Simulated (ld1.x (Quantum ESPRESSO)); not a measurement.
Pseudopotential generation for Po (Z = 84): TM semilocal, Wu–Cohen, scalar-relativistic.

```json
{"Element": "polonium (Po)", "Generator": "ld1.x (Quantum ESPRESSO) 7.5", "Type": "norm-conserving Troullier–Martins (semilocal form)", "Functional": "Wu–Cohen", "Relativity": "scalar-relativistic", "Frozen core": "[Xe]", "Valence charge": "30", "Reference configuration": "4f14 5d10 6s2 6p4", "Partial waves": "6s (bound): rc 1.65 bohr; 5d (bound): rc 1.50 bohr; 4f (bound): rc 0.80 bohr; 6p (bound): rc 1.80 bohr", "Local potential": "the p channel", "Core correction": "a·sin(br)/r model core inside 0.40 bohr"}
```

All-electron outer shells of the reference configuration (Wu–Cohen, scalar-relativistic, ld1.x):

| shell | level (eV) | outermost node (bohr) | outermost maximum (bohr) |
| --- | --- | --- | --- |
| 4f | -173.14 | – | 0.34 |
| 5s | -171.91 | 0.43 | 0.76 |
| 5p | -106.13 | 0.47 | 0.83 |
| 5d | -33.17 | 0.50 | 0.99 |
| 6s | -16.97 | 0.96 | 1.79 |
| 6p | -5.65 | 1.11 | 2.30 |

Problem. Tests: 4f14 5d10 6s2 6p3; 4f14 5d10 6s2 6p2; 4f14 5d10 6s2 6p1; 4f14 5d9 6s2 6p4; 4f14 5d9 6s2 6p5; 4f14 5d10 6s2 6p3.5; 4f14 5d10 6s1 6p4. Which has the largest error in its energy relative to the reference configuration, and how large is it?

Solution. 4f14 5d9 6s2 6p5, with -74 meV (all-electron minus pseudo) on +29.28 eV.

An occupied level of the Bessel-basis test differs from the generator's by 0.13 Ry, so cutoffs and ghosts were not judged.

Timing: the calculation behind this took 3 s of wall time on one thread (processor not recorded).
